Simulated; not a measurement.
The numbers below are computed, except where a source is named.
The astatine ion At+, 84 electrons, occupied as [Hg] 6p4. Code: a radial shooting solver on a logarithmic mesh with Libxc functionals. Model: Dirac Kohn-Sham, PBE, spin-unpolarised, spherical densities, point nucleus; open shells fill j = l - 1/2 first.

Normalised radial functions P(r) = r R(r) (large component), r in bohr:

```
   r/bohr * 5p1/2, o 6p1/2 (the largest magnitude, 1.3, reaches the edge; | marks zero, & curves that meet)
 0.003137                             o*
 0.004949                             |o*
 0.007746                             |o *
  0.01222                             | o  *
  0.01928                             | o    *
  0.03042                             |  o   *
    0.048                             |o  *
  0.07573                        *  o |
   0.1195                   *      o  |
   0.1885                             |o *
   0.2974                             |    o         *
   0.4693                       *  o  |
   0.7404  *                   o      |
    1.159             *               |    o
    1.828                          *  |               o
    2.885                             *          o
    4.551                             *  o
    7.181                             &
```

5p1/2: eigenvalue -146.96 eV, 3 radial nodes at r = 0.0598, 0.177, 0.430 bohr, <r> = 0.835 bohr, 90 % of the charge inside 1.20 bohr. 6p1/2: eigenvalue -16.615 eV, 4 radial nodes at r = 0.0596, 0.176, 0.416, 0.996 bohr, <r> = 2.28 bohr, 90 % of the charge inside 3.35 bohr.

Timing: the run behind this took 0.14 s of wall time on one thread (processor not recorded).
